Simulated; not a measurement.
`CC#C[O][GeH3]` + `CC(C)C#N` → `C[CH]([GeH3])C#N` + `CC#COC`  (formal exchange of groups at a Ge–O bond)

Isolated molecules relaxed with PBE0-D4/def2-TZVP; ΔE leaves out vibrations. CCSD(T)/CBS is the MP2 limit (def2-TZVPP, def2-QZVPP) plus CCSD(T) − MP2 in def2-TZVPP, frozen cores. DFT in def2-TZVPP. For Ge outer-core shells are correlated without core-valence functions, which leaves a few kJ/mol of doubt a bond. Scalar relativity is left out up to krypton.

CCSD(T)/CBS gives +97.4 kJ/mol.

(1) Another level gave +103.2 kJ/mol. Which?
A. SCS-MP2/def2-TZVPP
B. HF/def2-TZVPP
C. r2SCAN-D4/def2-TZVPP
D. PBE-D4/def2-TZVPP

Largest T1 diagnostic among the species: 0.012.

Results:

(1) A. SCS-MP2/def2-TZVPP 103.2, r2SCAN-D4 97.4, PBE-D4 89.7, HF/def2-TZVPP 108.6 kJ/mol.

From PBE to PBE0 (25 % exact exchange), in def2-TZVPP and without D4, ΔE moves by +3.8 kJ/mol. In def2-TZVPP, CCSD(T) changes the Hartree–Fock value by −9.8 kJ/mol (the triples alone add −1.2 kJ/mol) and MP2 changes it by −6.3 kJ/mol.

CCSD(T)/CBS has its own doubt, a few kJ/mol and more with outer-core shells, so smaller differences from it don't rank the levels.

Wall times of runs on species here (11 to 12 atoms): PBE-D4/def2-TZVPP single point (4 runs), 1.6 to 2.9 s each; CCSD(T)/def2-TZVPP single point (4 runs), 67 s to 4.4 min each. They ran on 4 threads of various Arm Neoverse and Intel Xeon processors. The hosts were shared, so the times are rough. The program was a development build.
